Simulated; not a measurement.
Problem. Species: Cf67+. Configuration: [Ar] 3d10 4s2 4p1. All-electron calculation, scalar-relativistic Kohn-Sham, LDA (Slater exchange, VWN5 correlation), spin-polarised, spherical densities, finite nucleus; open shells are filled with parallel spins first (spin-orbit coupling, left out, can overturn this in heavy ions); Fermi nuclear charge, rms radius 5.84 fm (estimated from 0.836 A^(1/3) + 0.57 fm). Program: a radial shooting solver on a logarithmic mesh with Libxc functionals. Some entries of the table are withheld. Estimate them.

orbital,occ.,eigenvalue (eV),<1/r> (bohr^-1),<r^2> (bohr^2)
1s up,1,-139782.5,137.9,0.0002182
1s down,1,-139780.7,137.9,0.0002182
2s up,1,-30271.86,32.62,0.003218
2s down,1,-30270.72,32.62,0.003218
2p up,3,-25390.04,26.26,0.002975
2p down,3,-25388.54,26.26,0.002975
3s up,1,-10784.86,12.17,0.02000
3s down,1,-10783.17,12.17,0.01999
3p up,3,-9429.992,10.42,0.02169
3p down,3,-9428.071,10.42,0.02168
3d up,5,-8415.279,9.588,0.01786
3d down,5,-8413.562,9.590,0.01785
4s up,1,-5340.170,5.981,0.07628
4s down,1,-5332.005,5.985,0.07624
4p up,1,(1),5.322,0.08469
4p down,0,(2),5.324,0.08467

Solution. 
(1) 4p up eigenvalue (eV): -4829.407
(2) 4p down eigenvalue (eV): -4821.018

Cost: the run behind this needed 0.18 s of wall time on one thread (processor not recorded).
